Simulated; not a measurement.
Values are calculated unless marked as measured or tabulated.
The mendelevium ion Md4+, 97 electrons, occupied as [Rn] 5f11.

Level of theory: scalar-relativistic Kohn-Sham, AM05, spin-polarised, spherical densities, point nucleus; open shells are filled with parallel spins first (spin-orbit coupling, left out, can overturn this in heavy ions) (a radial shooting solver on a logarithmic mesh with Libxc functionals).

Energy parts (eV):
total: -969665.42
kinetic: 1198856.98
electron-nucleus: -2504938.39
Hartree: 351216.23
exchange-correlation: -14800.23

Orbitals (lengths in bohr, moments of r in powers of bohr; r(max) is where P^2 peaks):
| orbital | occ. | eigenvalue (eV) | r(max) | <1/r> |
|---|---|---|---|---|
| 1s up | 1 | -146642.5 | 0.006746 | 148.0 |
| 1s down | 1 | -146642.5 | 0.006746 | 148.0 |
| 2s up | 1 | -28492.66 | 0.04145 | 34.89 |
| 2s down | 1 | -28492.63 | 0.04145 | 34.89 |
| 2p up | 3 | -22738.31 | 0.03661 | 27.26 |
| 2p down | 3 | -22738.28 | 0.03661 | 27.26 |
| 3s up | 1 | -7435.866 | 0.1183 | 12.69 |
| 3s down | 1 | -7435.393 | 0.1183 | 12.70 |
| 3p up | 3 | -5874.468 | 0.1237 | 10.60 |
| 3p down | 3 | -5873.965 | 0.1237 | 10.60 |
| 3d up | 5 | -4726.099 | 0.1016 | 9.710 |
| 3d down | 5 | -4725.689 | 0.1016 | 9.711 |
| 4s up | 1 | -2027.491 | 0.2623 | 5.562 |
| 4s down | 1 | -2027.149 | 0.2623 | 5.562 |
| 4p up | 3 | -1520.339 | 0.2856 | 4.737 |
| 4p down | 3 | -1520.027 | 0.2856 | 4.737 |
| 4d up | 5 | -1083.030 | 0.2880 | 4.271 |
| 4d down | 5 | -1082.682 | 0.2880 | 4.271 |
| 4f up | 7 | -643.3842 | 0.2456 | 3.933 |
| 4f down | 7 | -642.8912 | 0.2456 | 3.933 |
| 5s up | 1 | -506.1980 | 0.5321 | 2.583 |
| 5s down | 1 | -504.7824 | 0.5319 | 2.586 |
| 5p up | 3 | -342.7450 | 0.5980 | 2.181 |
| 5p down | 3 | -341.0167 | 0.5976 | 2.184 |
| 5d up | 5 | -191.8045 | 0.6655 | 1.837 |
| 5d down | 5 | -189.8748 | 0.6648 | 1.839 |
| 5f up | 7 | -53.6749 | 0.7944 | 1.321 |
| 5f down | 4 | -51.8303 | 0.7941 | 1.314 |
| 6s up | 1 | -109.0675 | 1.103 | 1.116 |
| 6s down | 1 | -107.4696 | 1.105 | 1.111 |
| 6p up | 3 | -69.2070 | 1.332 | 0.8766 |
| 6p down | 3 | -68.1017 | 1.338 | 0.8693 |

The highest occupied level is 5f down at -51.830 eV. Summed over all electrons, <r^2> = 44.02 bohr^2, which gives a Langevin (diamagnetic) susceptibility term of -34.9 x 10^-6 cm^3/mol.

The run behind this took 0.41 s of wall time on one thread (processor not recorded).
